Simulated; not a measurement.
Reactions of `C[O][Al]([NH2])[Cl]`.

Gas-phase electronic energies from the program, PBE0-D4/def2-TZVP geometries. CCSD(T)/CBS adds triple-zeta CCSD(T) − MP2 to the extrapolated MP2 energy (def2 sets, frozen cores). This one scheme is used for every species, atoms too. Functionals use def2-TZVPP. No spin–orbit coupling; open shells (•) take unrestricted orbitals. Spin–orbit coupling would lower the free atoms: a little for Al, C, Cl, O. def2 core potentials past Kr. Bonds to Hf, W are less sure, by a few kJ/mol each and by 10 to 20 or more in all where they break to atoms, as the def2 sets lack core-valence functions. Each species was taken in one conformer, which may not be the lowest.

| reaction | CCSD(T)/CBS(def2) (kcal/mol) |
| --- | --- |
| `C[O][Al]([NH2])[Cl]` + H₂ → `[NH2][AlH][Cl]` + CH₃OH | ? |
| `C[O][Al]([NH2])[Cl]` + `[O]=[W]([F])(=[S])[Cl]` → `[NH2][Al]([Cl])[Cl]` + `C[O][W](=[O])([F])=[S]` | ? |
| `C[O][Al]([NH2])[Cl]` + `C[O][Hf]([Cl])([Cl])[Cl]` → `C[O][Al]([NH2])[O]C` + `[Cl][Hf]([Cl])([Cl])[Cl]` | 9.7 |
| `C[O][Al]([NH2])[Cl]` + H–F → `[NH2][Al]([F])[Cl]` + CH₃OH | -11.5 |
| `C[O][Al]([NH2])[Cl]` + NH₃ → `C[O][Al]([NH2])[NH2]` + HCl | 20.8 |
| `C[O][Al]([NH2])[Cl]` + CH₃OH → `C[O][Al]([NH2])[O]C` + HCl | 10.0 |
| `C[O][Al]([NH2])[Cl]` + H–F → `C[O][Al]([F])[Cl]` + NH₃ | ? |
| `C[O][Al]([NH2])[Cl]` + NH₃ → `[NH2][Al]([NH2])[Cl]` + CH₃OH | 10.8 |
| `C[O][Al]([NH2])[Cl]` + H₂ → `C[O][AlH][NH2]` + HCl | 35.5 |
| `C[O][Al]([NH2])[Cl]` → Al• + C• + Cl• + 5 H• + N• + O• | 887.5 |

Task: Fill in the missing values. (Estimate.)

Result: the program gave: `C[O][Al]([NH2])[Cl]` + H₂ → `[NH2][AlH][Cl]` + CH₃OH: +26.6 kcal/mol; `C[O][Al]([NH2])[Cl]` + `[O]=[W]([F])(=[S])[Cl]` → `[NH2][Al]([Cl])[Cl]` + `C[O][W](=[O])([F])=[S]`: -6.3 kcal/mol; `C[O][Al]([NH2])[Cl]` + H–F → `C[O][Al]([F])[Cl]` + NH₃: -20.3 kcal/mol.

Largest T1 diagnostic: 0.022, for `[O]=[W]([F])(=[S])[Cl]`.

Wall-clock times of runs on species here (2 to 14 atoms): PBE0-D4/def2-TZVPP single point (18 runs), 0.05 to 13 s each; PBE0-D4/def2-TZVP vibrational analysis (16 runs), 0.15 s to 5.1 min each. They ran on 2 to 4 threads of various AMD EPYC and Arm Neoverse processors (where recorded). Some hosts were shared, so the times are rough. The program was a development build.
